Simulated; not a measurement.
Values are calculated unless marked as measured or tabulated.
Species: Ne2+. Configuration: [He] 2s2 2p3 3p1 (not the ground configuration). Code: a radial shooting solver on a logarithmic mesh with Libxc functionals. Model: non-relativistic Kohn-Sham, XLYP, spin-unpolarised, spherical densities, point nucleus.

Normalised radial functions P(r) = r R(r), r in bohr:

```
   r/bohr * 2p (the largest magnitude, 1.1, reaches the edge; | marks zero)
  0.01031 *
    0.013 *
  0.01652 *
    0.021 |*
   0.0267 |*
  0.03394 | *
  0.04315 |  *
  0.05441 |   *
  0.06917 |     *
  0.08794 |        *
   0.1118 |            *
   0.1421 |                 *
   0.1807 |                        *
   0.2278 |                                *
   0.2896 |                                        *
   0.3682 |                                                *
   0.4681 |                                                     *
    0.595 |                                                      *
   0.7564 |                                                  *
   0.9616 |                                         *
    1.213 |                             *
    1.542 |                  *
     1.96 |        *
    2.491 |   *
    3.167 |*
    4.026 *
    5.078 *
    6.455 *
    8.206 *
```

2p: eigenvalue -69.497 eV, 0 radial nodes, <r> = 0.761 bohr, 90 % of the charge inside 1.27 bohr.

Cost: the run behind this took 0.07 s (wall time) on one thread (processor not recorded).
